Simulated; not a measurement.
Q: The mean radii <r> (bohr) of the occupied orbitals of an atom or ion are listed with their occupations. Method: Dirac Kohn-Sham, PBEsol, spin-unpolarised, spherical densities, point nucleus; computed with a radial shooting solver on a logarithmic mesh with Libxc functionals.

| orbital | occ. | <r> |
|---|---|---|
| 1s1/2 | 2 | 0.01503 |
| 2s1/2 | 2 | 0.06250 |
| 2p1/2 | 2 | 0.05103 |
| 2p3/2 | 4 | 0.06046 |
| 3s1/2 | 2 | 0.1625 |
| 3p1/2 | 2 | 0.1532 |
| 3p3/2 | 4 | 0.1703 |
| 3d3/2 | 4 | 0.1475 |
| 3d5/2 | 6 | 0.1526 |
| 4s1/2 | 2 | 0.3561 |
| 4p1/2 | 2 | 0.3559 |
| 4p3/2 | 4 | 0.3909 |
| 4d3/2 | 4 | 0.3913 |
| 4d5/2 | 6 | 0.4022 |
| 4f5/2 | 6 | 0.4009 |
| 4f7/2 | 8 | 0.4065 |
| 5s1/2 | 2 | 0.7507 |
| 5p1/2 | 2 | 0.7836 |
| 5p3/2 | 4 | 0.8525 |
| 5d3/2 | 4 | 0.9447 |
| 5d5/2 | 1 | 0.9658 |

Name the element and its charge. Open shells, if any, fill j = l - 1/2 first.

A: Z = 86, radon, charge +13: Rn13+ in [Xe] 4f14 5d5. The 1s radius gives Z: for a bare nucleus <r> = (2 gamma + 1)/(2Z) with gamma = sqrt(1 - (Z/c)^2), 0.01487 bohr for Z = 86, and screening makes it slightly larger (0.01503 here). The occupations add up to 73, and the charge is Z minus that.

Timing: the run behind this took 0.19 s of wall time on one thread (processor not recorded).
